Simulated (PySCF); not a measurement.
Someone meant to run PBE0/6-31G run with PySCF on CH₆BeGeO (SMILES C[O][Be][GeH3]), singlet, at a GFN2-xTB geometry (such geometries of metal compounds can be far from the true shape).

Input for PySCF:
```python
from pyscf import gto, scf, dft

mol = gto.Mole()
mol.atom = '''
    Be   -0.37877050   -0.16709635   -0.58893325
    O    -1.09479227   -0.48297265   -1.70224338
    C    -1.81834204   -0.80216996   -2.82725845
    H    -2.54186154   -0.01056088   -3.04470040
    H    -1.14785005   -0.91495232   -3.68465394
    H    -2.35696769   -1.74200720   -2.67235596
    Ge    0.74471562    0.32853472    1.15792490
    H     1.24082627   -0.77225713    2.05342298
    H     2.03912712    1.07937027    1.01464145
    H     0.11929856    1.19248250    2.21727990
'''
mol.basis = '6-31g'
mol.verbose = 4
mol.build()

mf = dft.RKS(mol)
mf = mf.define_xc_('0.25*HF + 0.75*PBE, PBE', xctype='GGA')
mf.kernel()
```

Output, abridged:

```
PySCF version 2.14.0

[INPUT] verbose = 4
[INPUT] num. atoms = 10
[INPUT] num. electrons = 56
[INPUT] charge = 0
[INPUT] spin (= nelec alpha-beta = 2S) = 0
[INPUT] symmetry False subgroup None
[INPUT] Mole.unit = angstrom
[INPUT] Symbol           X                Y                Z      unit          X                Y                Z       unit  Magmom
[INPUT]  1 Be    -0.378770500000  -0.167096350000  -0.588933250000 AA   -0.715772509065  -0.315766337914  -1.112922548150 Bohr   0.0
[INPUT]  2 O     -1.094792270000  -0.482972650000  -1.702243380000 AA   -2.068857553591  -0.912686034155  -3.216773785554 Bohr   0.0
[INPUT]  3 C     -1.818342040000  -0.802169960000  -2.827258450000 AA   -3.436168456383  -1.515881529753  -5.342744153862 Bohr   0.0
[INPUT]  4 H     -2.541861540000  -0.010560880000  -3.044700400000 AA   -4.803422157165  -0.019957170834  -5.753649887354 Bohr   0.0
[INPUT]  5 H     -1.147850050000  -0.914952320000  -3.684653940000 AA   -2.169122226568  -1.729009301835  -6.962986810400 Bohr   0.0
[INPUT]  6 H     -2.356967690000  -1.742007200000  -2.672355960000 AA   -4.454023418549  -3.291916515020  -5.050020871749 Bohr   0.0
[INPUT]  7 Ge     0.744715620000   0.328534720000   1.157924900000 AA    1.407308562486   0.620840643211   2.188160933814 Bohr   0.0
[INPUT]  8 H      1.240826270000  -0.772257130000   2.053422980000 AA    2.344821818466  -1.459354473443   3.880407050088 Bohr   0.0
[INPUT]  9 H      2.039127120000   1.079370270000   1.014641450000 AA    3.853391789973   2.039714197298   1.917394455132 Bohr   0.0
[INPUT] 10 H      0.119298560000   1.192482500000   2.217279900000 AA    0.225441605455   2.253465333337   4.190051752503 Bohr   0.0

nuclear repulsion = 195.969769386689
number of shells = 38
number of NR pGTOs = 180
number of NR cGTOs = 66
basis = 6-31g
ecp = {}

******** <class 'pyscf.dft.rks.RKS'> ********
method = RKS
initial guess = minao
damping factor = 0
level_shift factor = 0
DIIS = <class 'pyscf.scf.diis.CDIIS'>
diis_start_cycle = 1
diis_space = 8
diis_damp = 0
SCF conv_tol = 1e-09
SCF conv_tol_grad = None
SCF max_cycles = 50
direct_scf = True
direct_scf_tol = 1e-13
XC library pyscf.dft.libxc version 7.1.2
    S. Lehtola, C. Steigemann, M. J. T. Oliveira, and M. A. L. Marques,  SoftwareX 7, 1–5 (2018)
XC functionals = LDA,VWN
    P. A. M. Dirac,  Math. Proc. Cambridge Philos. Soc. 26, 376 (1930)
    F. Bloch,  Z. Phys. 57, 545 (1929)
    S. H. Vosko, L. Wilk, and M. Nusair,  Can. J. Phys. 58, 1200 (1980)
radial grids:
    Treutler-Ahlrichs [JCP 102, 346 (1995); DOI:10.1063/1.469408] (M4) radial grids

becke partition: Becke, JCP 88, 2547 (1988); DOI:10.1063/1.454033
pruning grids: <function nwchem_prune>
grids dens level: 3
symmetrized grids: False
atomic radii adjust function: <function treutler_atomic_radii_adjust>
small_rho_cutoff = 0
Set gradient conv threshold to 3.16228e-05
Initial guess from minao.
tot grids = 121416
init E= -2183.61442719888
  HOMO = -0.229479133286169  LUMO = -0.0101424105503023  gap/eV = 5.96846
cycle= 1 E= -2183.94388864829  delta_E= -0.329  |g|= 1.11  |ddm|= 2.92
  HOMO = -0.133779373381154  LUMO = 0.0349435477198847  gap/eV = 4.59118
cycle= 2 E= -2183.82933327455  delta_E= 0.115  |g|= 1.42  |ddm|= 1.18
  HOMO = -0.175617838308708  LUMO = 0.0247992275238026  gap/eV = 5.45363
cycle= 3 E= -2183.99840258222  delta_E= -0.169  |g|= 0.457  |ddm|= 0.948
  HOMO = -0.185691887478758  LUMO = 0.025862391649122  gap/eV = 5.75669
cycle= 4 E= -2184.04097069135  delta_E= -0.0426  |g|= 0.022  |ddm|= 0.303
  HOMO = -0.189309832812157  LUMO = 0.0218533228719919  gap/eV = 5.74604
cycle= 5 E= -2184.0410874721  delta_E= -0.000117  |g|= 0.014  |ddm|= 0.0677
  HOMO = -0.18895333774242  LUMO = 0.0232718429144852  gap/eV = 5.77494
cycle= 6 E= -2184.04116183122  delta_E= -7.44e-05  |g|= 0.00254  |ddm|= 0.0282
  HOMO = -0.189259325744906  LUMO = 0.0231446355065893  gap/eV = 5.77981
cycle= 7 E= -2184.04116420105  delta_E= -2.37e-06  |g|= 0.000502  |ddm|= 0.00527
  HOMO = -0.18926181995208  LUMO = 0.023168862184361  gap/eV = 5.78053
cycle= 8 E= -2184.0411642937  delta_E= -9.27e-08  |g|= 8.68e-05  |ddm|= 0.00104
  HOMO = -0.189258727379124  LUMO = 0.0231634457425662  gap/eV = 5.78030
cycle= 9 E= -2184.04116429604  delta_E= -2.34e-09  |g|= 4.01e-05  |ddm|= 0.000147
  HOMO = -0.189261072156669  LUMO = 0.0231638525087066  gap/eV = 5.78038
cycle= 10 E= -2184.04116429649  delta_E= -4.44e-10  |g|= 7.42e-06  |ddm|= 4.42e-05
  HOMO = -0.189261232057252  LUMO = 0.0231650309727638  gap/eV = 5.78041
Extra cycle  E= -2184.04116429646  delta_E= 2.41e-11  |g|= 1.43e-05  |ddm|= 2.23e-05
converged SCF energy = -2184.04116429646
```

Task: Find the mistake and give the fix.

Result: The hybrid was given through define_xc_ with an HF term. The run ends without an error, but the exact-exchange term is dropped: -2184.04116 Eh against -2207.90704 Eh for the correct input. Mend: mf.xc = 'pbe0'.
```diff
 mf = dft.RKS(mol)
-mf = mf.define_xc_('0.25*HF + 0.75*PBE, PBE', xctype='GGA')
+mf.xc = 'pbe0'
 mf.kernel()
```
